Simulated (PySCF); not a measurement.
C₆H₆O, SMILES C#CCC1=CCO1.

Geometry: B3LYP-D3(BJ)/def2-SVP. This is a generated structure with no PubChem entry under its InChIKey; it may be hypothetical. One conformer was computed; it need not be the lowest.

Two levels are set side by side: TDA-PBE/def2-SVPD (PySCF) and TDA-LC-ωPBE/def2-SVPD (PySCF). Vertical, same geometry. The lowest singlet is HOMO→LUMO 39 %, HOMO→LUMO+2 33 %, HOMO→LUMO+1 26 % with PBE and HOMO−1→LUMO+6 28 %, HOMO−2→LUMO+4 20 %, HOMO−1→LUMO 13 %, HOMO−1→LUMO+1 10 % with the other functional; states are paired by order. Differences are taken from unrounded values.

| quantity | TDA-LC-ωPBE | TDA-PBE | TDA-PBE minus TDA-LC-ωPBE |
|---|---|---|---|
| lowest singlet excitation (eV) | 6.61 | 5.26 | -1.35 |
| lowest triplet excitation (TDA) (eV) | 3.89 | 4.00 | 0.11 |
| first bright state (f over 0.05) (eV) | 6.88 | 6.58 | -0.30 |
| its oscillator strength | 0.21 | 0.12 | -0.09 |

A lower first singlet is the usual sign of a functional without exact exchange. Differences between two approximate levels are no errors against the true value.

Rough cost on one machine, each run with all the roots and properties that it gave: TDA-LC-ωPBE against TDA-PBE about 3 times.
